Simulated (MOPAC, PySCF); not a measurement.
C$_{4}$H$_{14}$N$_{2}$Sn, SMILES `C[N]([SnH2][N](C)C)C` (C–N–Sn–N torsion -155°, N–Sn–N–C torsion -155°), neutral singlet in the gas phase. 

Z-matrix (Å, degrees):
```
Sn
H 1 1.7278
H 1 1.7278 2 113.21
N 1 2.0493 2 117.30 3 -121.46
C 4 1.4443 1 121.02 2 92.46
H 5 1.1024 4 110.93 1 29.68
H 5 1.1087 6 107.09 4 -120.83
H 5 1.1131 6 107.50 7 -114.18
C 4 1.4467 5 114.20 6 -178.18
H 9 1.1014 4 110.27 5 177.88
H 9 1.1084 10 107.34 4 120.51
H 9 1.1130 10 108.03 11 114.78
N 1 2.0493 2 104.21 3 128.56
C 13 1.4443 1 121.02 2 -33.62
H 14 1.1024 13 110.93 1 29.69
H 14 1.1087 15 107.09 13 -120.83
H 14 1.1131 15 107.50 16 -114.18
C 13 1.4467 14 114.20 15 -178.18
H 18 1.1014 13 110.27 14 177.88
H 18 1.1084 19 107.34 13 120.51
H 18 1.1130 19 108.03 20 114.78
```
Charge 0, spin multiplicity 1.

All levels are single points at this geometry (B3LYP-D3(BJ)/def2-SVP); Pople sets use spherical d functions. Orbital energies aren't observables, and empty levels follow the basis.

```
level                                     HOMO (eV)  LUMO (eV)  gap (eV)  dipole (D)  vertical IE, Delta-SCF (eV)
----------------------------------------  ---------  ---------  --------  ----------  ---------------------------
B3LYP-D3(BJ)/def2-TZVP in PySCF               -5.64      -0.20      5.44        0.42                         7.38
PBE-D3(BJ)/def2-TZVP in PySCF                 -4.57      -0.71      3.86        0.30                            –
B3LYP/6-311+G** (LANL2DZ on Sn) in PySCF      -5.64      -0.32      5.32        0.65                            –
B3LYP/6-31G* (LANL2DZ on Sn) in PySCF         -5.35       0.14      5.49        0.57                         7.18
B3LYP/LANL2DZ in PySCF                        -5.24       0.11      5.35        0.68                            –
BP86/6-31G* (LANL2DZ on Sn) in PySCF          -4.38      -0.47      3.91        0.40                            –
M06-2X/6-31G* (LANL2DZ on Sn) in PySCF        -6.92       0.83      7.75        0.67                            –
SVWN5/6-31G* (LANL2DZ on Sn) in PySCF         -4.33      -0.66      3.67        0.42                         6.92
HF/6-31G* (LANL2DZ on Sn) in PySCF            -8.90       3.19     12.09        0.90                            –
AM1 in MOPAC                                  -8.06       0.03      8.09        2.00                            –
PM3 in MOPAC                                  -8.58      -0.58      8.00        0.47                            –
PM6 in MOPAC                                  -7.46       1.10      8.56        1.90                            –
PM7 in MOPAC                                  -7.27       2.34      9.60        2.29                            –
```
